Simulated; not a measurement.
A nudged elastic band was laid between two geometries of CH3O2Si (7 atoms, charge 1, multiplicity 1).

Level of theory: RKS B3LYP-D4/def2-SVP.

```json
{"movable images": "5", "climbing image": "yes", "spring": "5.0 eV/Å²", "optimiser": "quadratic models (default)", "start path": "IDPP", "force threshold": "0.05 eV/Å", "iteration limit": "60", "end points": "relaxed"}
```

First end point:

```xyz
7
Properties=species:S:1:pos:R:3
O -1.213 -0.202 3.177
Si -0.580 -0.035 1.808
C 0.558 0.239 -0.680
O 0.227 -0.748 -1.408
H 0.062 1.216 -0.772
H 1.523 0.145 -0.168
H -0.577 -0.616 -1.955
```

Last end point:

```xyz
7
Properties=species:S:1:pos:R:3
O -1.222 -0.195 3.173
Si -0.621 0.000 1.793
C 0.449 0.344 -0.715
O -0.251 -0.292 -1.563
H 0.198 1.405 -0.597
H 1.401 -0.055 -0.338
H 0.047 -1.207 -1.753
```

(1) What changes between the two ends?

(2) Give the energies along the band, and the barrier.

(3) What is the geometry of the highest image?

(4) What are the harmonic wavenumbers there?

The band took 40 iterations and of the order of 7 core-minutes.

Results:

(1) No bond is made or broken. The dihedral H6–C3–O4–H7 goes from -172 to 9°. The two ends are copies of one structure, up to a mirror image or an exchange of like atoms.

(2) It converged. The highest image is number 3 of 0 to 6, 0.62 eV above the ends, which have the same energy within 2 meV. A vibrational analysis at the climbing image gives one clearly imaginary mode, 690i cm⁻¹: a first-order saddle point. Limits of this set-up: the dipole of an ion depends on the origin.

```json
{"image": "0", "path coordinate (Å)": "0.00", "energy (eV)": "0.00", "dihedral H6–C3–O4–H7 (°)": "-172"}
{"image": "1", "path coordinate (Å)": "0.47", "energy (eV)": "0.03", "dihedral H6–C3–O4–H7 (°)": "-170"}
{"image": "2", "path coordinate (Å)": "0.93", "energy (eV)": "0.28", "dihedral H6–C3–O4–H7 (°)": "167"}
{"image": "3", "path coordinate (Å)": "1.40", "energy (eV)": "0.62", "dihedral H6–C3–O4–H7 (°)": "117"}
{"image": "4", "path coordinate (Å)": "1.87", "energy (eV)": "0.28", "dihedral H6–C3–O4–H7 (°)": "60"}
{"image": "5", "path coordinate (Å)": "2.33", "energy (eV)": "0.03", "dihedral H6–C3–O4–H7 (°)": "20"}
{"image": "6", "path coordinate (Å)": "2.80", "energy (eV)": "0.00", "dihedral H6–C3–O4–H7 (°)": "9"}
```

(3) 
```xyz
7
Properties=species:S:1:pos:R:3
O -1.105 -0.301 2.666
Si -0.443 -0.048 1.333
C 0.430 0.293 -0.412
O 0.038 -0.387 -1.509
H 0.261 1.389 -0.482
H 1.486 0.102 -0.122
H -0.667 -1.048 -1.474
```

(4) 690i, 95, 135, 301, 449, 779, 994, 1189, 1251, 1299, 1320, 1459, 2966, 3023, 3830 cm⁻¹.

Time of the run: 7.1 min on 1 thread of Arm Neoverse V1 (shared host), peak memory 0.14 GiB.
